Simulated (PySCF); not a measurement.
## Inner-shell spinors of the heavy atoms in [SnBr3]- (SMILES [Br][Sn-]([Br])[Br])

Geometry:
```tsv
atom	x (Å)	y (Å)	z (Å)
Sn1	0.052	-0.016	0.959
Br2	2.336	-0.026	-0.403
Br3	-1.156	1.971	-0.301
Br4	-1.149	-2.018	-0.285
```

Total charge -1.

[PySCF 2.14 with density-fitted X2C routines: core levels; PBE0/pcJ-1 (dyall-v2z on Br, dyall-v2z on Sn), gas phase, Gaussian nuclear model, structure from PBE0-D3(BJ)/def2-SVP]

Spinor energies are not binding energies: they lack relaxation and carry the functional's self-interaction error, while the splittings of deep shells compare well with spectra.

(1) List the spinor energies −ε of Sn1 between 25 eV and 9 keV with their spin–orbit splittings (2c X2C, spin–orbit coupling included (SNSO)).

(2) List the spinor energies −ε of Br2 between 25 eV and 9 keV with their spin–orbit splittings (spin–orbit X2C-1e with SNSO screening).

(3) What binding energies does ΔSCF with one localised hole give?

Results:

(1) 
```csv
shell,−ε (eV),splitting (eV)
2s,4405.9,
2p1/2,4112.0,230.22
2p3/2,3881.8,
3s,857.4,
3p1/2,737.9,42.51
3p3/2,695.3,
3d3/2,484.6,8.64
3d5/2,476.0,
4s,136.72,
4p1/2,96.41,7.67
4p3/2,88.74,
4d3/2,25.33,1.07
```

(2) 
```tsv
shell	−ε (eV)	splitting (eV)
2s	1748.7	
2p1/2	1572.3	47.35
2p3/2	1525.0	
3s	241.73	
3p1/2	180.02	6.94
3p3/2	173.08	
3d3/2	66.09	1.08
3d5/2	65.01
```

(3) 
```tsv
atom	line	binding energy (eV)	−ε less binding energy (eV)	partner line (eV)
Sn1	3d5/2	486.37	-10.38	3d3/2 495.01
```

−ε falls short of the binding energy where the functional's self-interaction lifts the orbital by more than relaxation lowers the ion. The partner line adds the orbital splitting. Absolute values are off by a few eV, shifts between compounds are better.

Timing: the PySCF run behind this (4 atoms in its input) took 6.5 min of wall time on one thread of Arm Neoverse V2, with a peak memory of 1.7 GiB. The host was shared with other jobs.
